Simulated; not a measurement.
La14+, 43 electrons, occupied as [Kr] 4d(3/2: 3, 5/2: 4).

Method: Dirac Kohn-Sham, PBE, spin-unpolarised, spherical densities, finite nucleus; Fermi nuclear charge, rms radius 4.855 fm; computed with a radial shooting solver on a logarithmic mesh with Libxc functionals.

Energy parts (eV):
| part | energy |
|---|---|
| total | -229436.96 |
| kinetic | 245629.61 |
| electron-nucleus | -546406.66 |
| Hartree | 76628.52 |
| exchange-correlation | -5288.43 |

Orbitals (lengths in bohr, moments of r in powers of bohr; <r^-3> diverges for s and p1/2):
\begin{tabular}{lrrrr}
orbital & occ. & eigenvalue (eV) & <r^-3> & <1/r> \\ \hline
1s1/2 & 2 & -38997.39 & - & 62.01 \\
2s1/2 & 2 & -6440.218 & - & 14.59 \\
2p1/2 & 2 & -6090.517 & - & 14.58 \\
2p3/2 & 4 & -5677.180 & 6685 & 13.25 \\
3s1/2 & 2 & -1589.485 & - & 5.267 \\
3p1/2 & 2 & -1442.158 & - & 5.180 \\
3p3/2 & 4 & -1361.153 & 1344 & 4.851 \\
3d3/2 & 4 & -1103.612 & 219.8 & 4.716 \\
3d5/2 & 6 & -1086.226 & 200.6 & 4.632 \\
4s1/2 & 2 & -520.3648 & - & 2.238 \\
4p1/2 & 2 & -464.8538 & - & 2.148 \\
4p3/2 & 4 & -446.1790 & 312.6 & 2.046 \\
4d3/2 & 3 & -353.9657 & 44.95 & 1.872 \\
4d5/2 & 4 & -350.4572 & 40.87 & 1.848 \\
\end{tabular}

The highest occupied level is 4d5/2 at -350.46 eV. The density falls to 0.001 e/bohr^3 at r = 1.81 bohr. For comparison, the ionisation energy in NIST's Atomic Spectra Database is 364 eV (theoretical). In exact Kohn-Sham theory the highest level is minus the ionisation energy, but local and semilocal functionals leave it too shallow, through self-interaction and a potential that decays too fast; potentials with the right tail come closer.

Beside tabulated values, note that spin-unpolarised runs miss the spin-polarisation part of the exchange energy of open shells.

The calculation behind this took 0.15 s (wall time) on one thread (processor not recorded).
